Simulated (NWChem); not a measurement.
```json
[
 {"": "A", "SMILES": "C#C/C(F)=C\\Cl", "formula": "C4H2ClF", "geometry optimised at": "PBE0/def2-SVP"},
 {"": "B", "SMILES": "NB(N)F", "formula": "BN2H4F", "geometry optimised at": "PBE0/def2-SVP"},
 {"": "C", "SMILES": "C#CC(=C)F", "formula": "C4H3F", "geometry optimised at": "PBE-D3(BJ)/def2-SVP"},
 {"": "D", "SMILES": "CCF", "formula": "C2H5F", "geometry optimised at": "B3LYP/6-31G* (spherical d)"}
]
```

Q: Rank by dipole moment, lowest first, as NWChem gives it at CAM-B3LYP/6-31G*. Flexible species stand in one conformer each, which need not be the lowest.

A: A (0.66 D), C (1.49 D), D (1.76 D), B (2.25 D)
